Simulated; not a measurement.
Reactions of `[F][AlH][SeH]`.

Isolated molecules relaxed with PBE0-D4/def2-TZVP; ΔE leaves out vibrations. CCSD(T)/CBS adds triple-zeta CCSD(T) − MP2 to the extrapolated MP2 energy (def2 sets, frozen cores). This one scheme is used for every species. Functionals use def2-TZVPP. Elements past krypton have def2 core potentials. For Se, Zr outer-core shells are correlated without core-valence functions, which leaves a few kJ/mol of doubt a bond. Scalar relativity is left out up to krypton. One conformer a species, not always the lowest.

| reaction | CCSD/CBS(def2) (kJ/mol) | B2PLYP (kJ/mol) |
| --- | --- | --- |
| `[F][AlH][SeH]` + `N=C(Cl)[SeH]` → `N=[C](Cl)[AlH][F]` + `[SeH][SeH]` | 71 | 66 |
| `[F][AlH][SeH]` + `[NH2][Zr]([F])([F])[F]` → `[NH2][AlH][SeH]` + `[F][Zr]([F])([F])[F]` | -18 | -23 |
| `[F][AlH][SeH]` + `CC[SiH2]P` → `[F][AlH][PH2]` + `CC[SiH2][SeH]` | 30 | 30 |
| `[F][AlH][SeH]` + `C=C(F)[SiH3]` → `C=C(F)[SiH2][SeH]` + `[F][AlH2]` | 63 | 63 |
| `[F][AlH][SeH]` + `C1[SiH2]S1` → `[SeH][SiH]1CS1` + `[F][AlH2]` | 59 | 58 |

Q: Give the CCSD(T)/CBS values in the same order. (Best estimate.)

A: the program gave: 72, -19, 29, 62, 57 kJ/mol.

Largest T1 diagnostic: 0.018, for `[F][Zr]([F])([F])[F]`.

Wall-clock times of runs on species here (4 to 13 atoms): PBE0-D4/def2-TZVPP single point (15 runs), 0.3 to 4 s each; PBE0-D4/def2-TZVP vibrational analysis (12 runs), 3 s to 2.8 min each. They ran on 2 to 4 threads of various AMD EPYC, Arm Neoverse and Intel Xeon processors (where recorded). Some hosts were shared with other jobs. The program was a development build.
